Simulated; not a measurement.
Intended: F4Sb, charge +1, singlet, geometry from GFN2-xTB (core potentials on Sb), B3LYP/def2-SVP.

Input for the program:
Input:
```yaml
crystal:
  atoms:
    - {symbol: Sb, position_ang: [0.00000000, 0.00000000, 0.00000000]}
    - {symbol: F, position_ang: [1.78716823, -0.30357238, -0.62788667]}
    - {symbol: F, position_ang: [-0.08155754, 0.81022628, 1.73702329]}
    - {symbol: F, position_ang: [-0.73508024, 1.12801739, -1.36660234]}
    - {symbol: F, position_ang: [-0.97053045, -1.63467128, 0.25746573]}
basis:
  gaussian:
    orbitals: def2-SVP
hamiltonian:
  xc: b3lyp
total_charge: 1
```

Output, abridged:

```
Error: YAML parse error: error: line 2 column 3: crystal: missing field `lattice` (a structure is typed as `lattice` and `atoms`, a molecule's as `atoms` in Å alone, or read from a run's directory, `checkpoint`)
 --> <input>:2:3
  |
1 | crystal:
2 |   atoms:
  |   ^ crystal: missing field `lattice` (a structure is typed as `lattice` and `atoms`, a molecule's as `atoms` in Å alone, or read from a run's directory, `checkpoint`)
3 |     - {symbol: Sb, position_ang: [0.00000000, 0.00000000, 0.0000000…
4 |     - {symbol: F, position_ang: [1.78716823, -0.30357238, -0.627886…
  |
```

Why isn't this the intended calculation, and what should change?

periodic was left out. The program stops before any SCF cycle: `Error: YAML parse error: error: line 2 column 3: crystal: missing field 'lattice' (a structure is typed as 'lattice' and 'atoms', a molecule's as 'atoms' in Å alone, or read from a run's directory, 'checkpoint')`. Mend: periodic: [false, false, false].
```diff
 crystal:
+  periodic: [false, false, false]
   atoms:
```
The mended run converges to -639.00461 Eh.
